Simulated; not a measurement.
Cost and result up the ladder for cis-Ni(NH3)2(tfac)2 (C10H14F6N2NiO4) (37 atoms). The state is a triplet with charge 0. Geometry: PBE-D4/def2-SVP.

```xyz
37

Ni   -0.5843   -0.0050    1.0899
N    -2.6313   -0.0458    1.5280
H    -2.9001   -1.0024    1.7962
H    -3.0879    0.1512    0.6271
H    -3.0176    0.6116    2.2172
N     0.1691    0.1142    3.0466
H    -0.2540   -0.3949    3.8330
H     0.1799    1.1183    3.2765
H     1.1520   -0.1831    2.9804
O    -1.0985    0.0117   -0.8870
C    -0.7583    0.9619   -1.6612
C    -0.6993    0.6374   -3.1386
C    -0.3976    2.2766   -1.2423
C    -0.3360    2.6932    0.0942
C     0.0139    4.1647    0.3894
F    -1.0097    4.7646    1.0450
F     0.2673    4.8949   -0.7207
F     1.1034    4.2393    1.1862
O    -0.5416    2.0176    1.1540
H    -1.4323   -0.1547   -3.3819
H     0.3144    0.2371   -3.3548
H    -0.8598    1.5238   -3.7812
H    -0.1495    3.0131   -2.0159
O    -0.6956   -2.0329    1.0932
C     0.0471   -2.7678    0.3680
C    -0.4116   -4.1997    0.1735
C     1.2371   -2.3425   -0.2890
C     1.7690   -1.0457   -0.2043
C     3.0010   -0.7106   -1.0696
F     2.6293    0.1153   -2.0838
F     3.5814   -1.7985   -1.6300
F     3.9422   -0.0699   -0.3492
O     1.3533   -0.0511    0.4679
H    -1.2058   -4.2197   -0.6034
H    -0.8634   -4.5788    1.1106
H     0.4039   -4.8724   -0.1518
H     1.7699   -3.0709   -0.9123
```

The program on 2 threads of AMD EPYC 7R13 on a shared host and a share (18 GiB) of an NVIDIA H100 80GB HBM3. Times are rough, and most runs start from the orbitals of an earlier one. PBE0-D4/def2-TZVP serves as the yardstick here, not as an exact answer. Differences are given only for rows in sets of like size (and for xTB, whose basis is part of the method), since another set adds its own error. Binding counts from free atoms at the same level (Ni triplet, N quartet, H doublet, O triplet, C triplet, F doublet; other spins of the atoms weren't run), without zero-point energy or a counterpoise term.

Correlated methods freeze 27 core orbitals; core or outer-core shells of Ni are correlated, in sets that lack core-valence functions. The rows differ in basis, and correlated rows in double-zeta sets carry the largest basis error. Single mean-field runs in def2-SVP, def2-TZVP are fitted with def2-universal-jkfit.

Run but left out: HF/STO-3G (⟨S²⟩ 3.37, where a pure state has 2.00).

Correlated methods converge slowly with the basis, most of all in double-zeta sets.

```tsv
level	functions	binding energy per atom (eV)	difference from PBE0-D4/def2-TZVP (eV)
r2SCAN-D4/def2-TZVP (with forces)	811	4.46	0.01
revPBE-D4/def2-TZVP	811	4.45	0.00
MP2/def2-SVP	409	4.36	–
PBE-D4/def2-SVP	409	4.72	–
PBE-D4/def2-TZVP	811	4.60	0.15
PBE0-D4/def2-SVP	409	4.55	–
LDA (SPW92)/def2-TZVP	811	5.25	0.80
HF/def2-TZVP	811	3.03	-1.42
PBE0-D4/def2-TZVP (with forces)	811	4.45	0.00
```

Estimate how long each takes.

HF/def2-TZVP 7 s; LDA (SPW92)/def2-TZVP 7 s; PBE-D4/def2-SVP 7 s; PBE-D4/def2-TZVP 7.5 s; revPBE-D4/def2-TZVP 7.5 s; PBE0-D4/def2-SVP 9 s; PBE0-D4/def2-TZVP (with forces) 12 s; MP2/def2-SVP 12 s; r2SCAN-D4/def2-TZVP (with forces) 13 s. On shared hardware such times vary by a factor of up to 3.
